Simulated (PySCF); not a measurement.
**Electronic absorption of C2H7GeNS2**

C₂H₇GeNS₂.
InChI=1S/C2H7GeNS2/c4-3-5-1-2-6-3/h3H,1-2,4H2

Computed, not measured: TDDFT CAM-B3LYP/def2-SVPD, vertical, gas phase, core orbitals frozen in the response (PySCF 2.14.0, density-fitted response routines). One conformer (not necessarily the lowest) at the PBE0-D3(BJ)/def2-SVP geometry, without solvent, vibrations or thermal averaging. The CAM-B3LYP/def2-SVPD calculation is non-relativistic and has no spin–orbit coupling, an omission that weighs most on germanium.

Q: Predict the UV-vis stick spectrum at this level.

A: 

| state | E (eV) | E (hartree) | f | main configurations (H = HOMO, L = LUMO) |
| --- | --- | --- | --- | --- |
| S1 | 5.26 | 0.1933 | 0.0013 | H→L (82%) |
| S2 | 5.45 | 0.2005 | 0.0084 | H-1→L (79%) |
| S3 | 6.07 | 0.2231 | 0.029 | H→L+1 (52%), H→L+2 (15%), H→L+3 (10%) |
| S4 | 6.38 | 0.2343 | 0.022 | H-1→L+3 (48%), H-1→L+4 (11%), H→L+3 (11%) |
| S5 | 6.45 | 0.2372 | 0.0086 | H-2→L (31%), H→L+3 (16%), H→L+2 (15%) |
| S6 | 6.60 | 0.2425 | 0.043 | H-2→L (28%), H→L+2 (28%), H→L+1 (12%) |
| S7 | 6.68 | 0.2457 | 0.029 | H-2→L+1 (24%), H→L+2 (22%), H-1→L+1 (15%) |
| S8 | 6.81 | 0.2503 | 0.0027 | H-1→L+2 (83%) |
| S9 | 6.87 | 0.2526 | 0.039 | H-1→L+1 (40%), H-1→L+3 (10%), H→L+1 (10%) |
| S10 | 6.93 | 0.2548 | 0.061 | H-2→L+1 (31%), H→L+3 (24%), H-2→L+2 (11%) |

Triplets (Tamm–Dancoff): T1 4.92 eV, H→L (74%); T2 5.08 eV, H-1→L (71%); T3 5.48 eV, H→L+1 (32%), H→L+2 (27%), H→L+3 (13%); T4 5.75 eV, H-1→L+3 (35%), H-1→L+4 (16%), H→L+3 (9%).

The lowest singlet comes at 236 nm (508 kJ/mol) in the ultraviolet; it is very weak; its leading configuration is HOMO→LUMO (82%). The most intense listed level is S10 at 6.93 eV (179 nm, f = 0.061), 1.67 eV above S1. It is the last of those listed, so stronger ones may follow. Löwdin shares by element: HOMO sulfur 71%, carbon 9% or more, nitrogen 7%; LUMO sulfur 60%, germanium 15%, carbon 6% or more (atoms not listed hold the other 19%). Weighted by f, the mean energy of these states is 6.61 eV. The listed states span 1.67 eV, and the widest gap between neighbours is 0.62 eV (S2 to S3). Orbital energies (eV): HOMO-3 -10.01, HOMO-2 -9.00, HOMO-1 -8.40, HOMO -8.20, LUMO 0.53, LUMO+1 0.91, LUMO+2 1.26. The vertical ionisation energy (ΔSCF) is 8.92 eV, 1.98 eV above S10. Singlets were solved by full linear response, triplets in the Tamm–Dancoff approximation.

Cost: the TDDFT CAM-B3LYP/def2-SVPD run behind this (13 atoms in its input) took 5.6 min of wall time on one thread (processor not recorded).
